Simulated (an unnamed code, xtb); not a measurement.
## Ranking isomers of C4H7Cl2F

6 gas-phase structures of C4H7Cl2F, from a drawn sample of its isomers (lower ones may exist). Each was relaxed with GFN2-xTB; where two conformers were screened, the lower at r2SCAN-D4/def2-SVP is listed:

A. `CC[C@@H](Cl)[C@@H](F)Cl`, a singlet
B. `C[C@](Cl)(CF)CCl`, a singlet
C. `CC(C)(F)C(Cl)Cl`, a singlet
D. `FCC(CCl)CCl`, a singlet
E. `CC[C@H](F)C(Cl)Cl`, a singlet
F. `F[C@H](Cl)CCCCl`, a singlet

Question: Which do you expect lowest at r2SCAN-D4/def2-SVP, and how would the others follow?

Answer: Calculated order at r2SCAN-D4/def2-SVP: C (0.0), F (1.0), B (1.1), A (2.1), E (4.7), D (5.2) kcal/mol. Less than 1 kcal/mol parts F and B; E and D, so the order within those pairs means little.

Energies above the lowest of each column, in kcal/mol; the last columns are at PBE0-D3(BJ)/def2-SVP geometries (a dash: not run or not comparable):

```csv
structure,GFN2-xTB,HF/STO-3G,r2SCAN-D4/def2-SVP,PBE0-D3(BJ)/def2-SVP,CCSD(T)/def2-SVP + ΔMP2/def2-TZVPP
C,0.0,6.3,0.0,0.0,0.0
F,1.9,0.0,1.0,0.1,1.3
B,0.1,4.6,1.1,0.3,0.2
A,2.5,3.1,2.1,1.3,2.3
E,3.7,8.4,4.7,3.7,–
D,3.3,5.2,5.2,3.1,3.3
```

CCSD(T)/def2-SVP + ΔMP2/def2-TZVPP puts C lowest of those it was run on, with B within 1 kcal/mol; HF/STO-3G picks F. CCSD(T)/def2-SVP + ΔMP2/def2-TZVPP orders those it was run on as C (0.0), B (0.2), F (1.3), A (2.3), D (3.3) kcal/mol. Less than 1 kcal/mol parts C and B; F and A, so the order within those pairs means little. Flexible structures stand in one conformer each, not always the lowest. Frequencies (GFN2-xTB) were run for A, B, C, D, F alone. ΔMP2 is the change of the MP2 energy from the smaller to the larger basis.

Over these structures GFN2-xTB departs from r2SCAN-D4/def2-SVP by 0.8 kcal/mol on average once a common shift is removed. The r2SCAN-D4/def2-SVP energy: about 2 s on a shared host (unnamed code).

Hardware used for the timed runs behind this: 4 threads of Arm Neoverse V1. The machines were shared, and the unnamed code was a development build.
